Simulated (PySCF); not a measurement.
Spectra and structures to be paired. Method: TDDFT PBE0/def2-SVPD, vertical, gas phase, core orbitals frozen in the response in PySCF. Geometries: PBE0-D3(BJ)/def2-SVP; one conformer of each isolated species. Triplets are in the Tamm–Dancoff approximation.

A. `CC1(C)CCCCC1`
B. `C[N+](C)([AlH3-])CB(O)O`
C. `C(#C)CF`

Lowest singlet levels (six at most, fewer where fewer were computed) with oscillator strengths:

1. 160 nm (f 0.009); 156 nm (f 0.018); 152 nm (f 0.020); 148 nm (f 0.006); 146 nm (f 0.057); 145 nm (f 0.007); T1 7.61 eV
2. 204 nm (f 0.000); 184 nm (f 0.005); 174 nm (f 0.000); 160 nm (f 0.017); 153 nm (f 0.069); 145 nm (f 0.018); T1 5.13 eV
3. 245 nm (f 0.015); 223 nm (f 0.003); 216 nm (f 0.010); 214 nm (f 0.016); 203 nm (f 0.032); 198 nm (f 0.000); T1 4.95 eV

Question: Which spectrum belongs to which structure?

Answer: 1 = A, 2 = C, 3 = B.
- A: S1 at 7.77 eV, HOMO→LUMO (99%); Löwdin shares by element: HOMO carbon 52% or more (atoms not listed hold the other 48%); LUMO carbon 28% or more (atoms not listed hold the other 72%); HOMO -8.15 and LUMO 0.65 eV; point group Cs.
- B: S1 at 5.05 eV, HOMO→LUMO (95%); Löwdin shares by element: HOMO hydrogen 47% or more, aluminium 31%, nitrogen 7% (atoms not listed hold the other 15%); LUMO boron 35%, oxygen 24%, hydrogen 14% or more (atoms not listed hold the other 26%); HOMO -6.30 and LUMO -0.50 eV.
- C: S1 at 6.07 eV, HOMO→LUMO (94%); Löwdin shares by element: HOMO carbon 87%; LUMO carbon 73%, fluorine 10% (atoms not listed hold the other 16%); HOMO -8.19 and LUMO -0.05 eV; point group Cs, 2 of its 6 listed states under f = 0.0005.

Cost: 3 timed runs behind this (TDDFT PBE0/def2-SVPD; inputs of 7 to 24 atoms) took 22 s to 6.3 min of wall time each, on one thread of Arm Neoverse N1 or Arm Neoverse V1 (where recorded). Some hosts were shared with other jobs.
